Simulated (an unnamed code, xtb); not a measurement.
One start relaxed at several levels (xtb for GFN2-xTB, else the unnamed code in def2-TZVPD with def2 ECPs; the unnamed code runs restricted): [NbO2Cl2]−, start shape: tetrahedral.

```xyz
5

Nb     0.0183     0.1324    -0.0207
O      0.6532     1.4783     1.3959
O     -0.2956     1.1088    -1.8010
Cl    -2.2350    -0.9884     0.7775
Cl     1.8591    -1.7312    -0.3517
```
Charge -1, spin multiplicity 1.

Bonds are judged by distance (1.2 times the sum of covalent radii, 1.32 for bridging hydrogen, 1.5 where pieces are held stiffly; atoms across a flat four-ring of two O, N, S or halogen bridges, and doubly bridged s-block atoms, are not joined).

| level | first stationary point | lowering from it (kcal/mol) | final structure | point group | Cl–Nb bonds (Å) | Nb–O bonds (Å) | lowest mode (cm⁻¹) | rough cost (core-s, shared machine) |
|---|---|---|---|---|---|---|---|---|
| GFN2-xTB | minimum | 0.0 | same bonds, tetrahedral | C2v | 2.276 | 1.704 | 97 | - |
| PBE0-D3(BJ) | minimum | 0.0 | same bonds, tetrahedral | C2v | 2.391 | 1.727 | 97 | 200 |
